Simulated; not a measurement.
Abridged output of a molecular run:

```
Functional definition: HF
1418 factors; integrals over basis functions are off by at most 7.6e-4 eV
mean field evaluation 1: about -13717.7415 eV, gradient 4.5e1 eV
mean field evaluation 2: about -13718.0211 eV, gradient 4.5e1 eV
mean field evaluation 4: about -13722.2733 eV, gradient 4.5e0 eV
mean field evaluation 8: about -13722.3538 eV, gradient 4.1e-1 eV
mean field evaluation 16: about -13722.3551 eV, gradient 1.8e-6 eV
mean field -13722.35514831 eV, -504.2872503539 hartree, gradient 1.8e-6 eV, S^2 0.000000; 0 other end points of the search recorded, 0 dependent functions left out
9 core orbitals not correlated: weight in the atoms' cores, before any rotation towards them, 1.000 or more for the frozen orbitals, at most 0.000 for the correlated occupied ones
reference -13722.35514831 eV, -504.2872503539 hartree; 14, 14 occupied and 213, 213 virtual orbitals, 1418 factors
second order -22.79439820 eV of doubles, -0.00000000 eV of singles
cycle   1  -22.95686675 eV  change   -1.6e-1 eV  update   1.2e-1
cycle   2  -23.61089700 eV  change   -6.5e-1 eV  update   3.9e-2
cycle   3  -23.79099109 eV  change   -1.8e-1 eV  update   2.1e-2
cycle   4  -23.76908408 eV  change    2.2e-2 eV  update   5.4e-3
cycle   5  -23.76851194 eV  change    5.7e-4 eV  update   2.7e-3
cycle   6  -23.77022395 eV  change   -1.7e-3 eV  update   8.1e-4
cycle   7  -23.76984812 eV  change    3.8e-4 eV  update   3.6e-4
cycle   8  -23.76972807 eV  change    1.2e-4 eV  update   1.0e-4
cycle   9  -23.76976495 eV  change   -3.7e-5 eV  update   4.6e-5
cycle  10  -23.76975340 eV  change    1.2e-5 eV  update   1.5e-5
perturbative correction -0.94330522 eV, -0.0346658273 hartree
Total energy: -13747.06820692 eV, -505.1954385070 hartree
```

Its atoms:

Z-matrix (Å, degrees):
```
Si
O 1 1.678
H 1 1.480 2 111.0
H 1 1.480 2 111.0 3 -126.6
H 1 1.484 2 103.4 3 116.7
B 2 1.332 1 134.2 3 63.2
C 6 1.614 2 116.4 1 0.0
H 6 1.198 2 120.4 1 -180.0
O 7 1.213 6 118.7 2 0.1
H 7 1.111 6 122.5 2 -179.9
```

Q: Which basis set was used?
A. def2-TZVPP
B. cc-pV(D+d)Z
C. cc-pV(Q+d)Z
D. def2-SVP

A: A. It gives 236 functions.

Q: Write the keys of the input that set method, charge and spin (a neutral closed shell needs none for the last two).

A: 
```yaml
correlation: {method: ccsd_t}
```

Wall times of runs on this molecule (10 atoms): CCSD(T)/def2-SVP single point, 3.7 s; CCSD(T)/def2-TZVPP single point, 1.7 min. They ran on 4 threads (processor not recorded). The program was a development build.
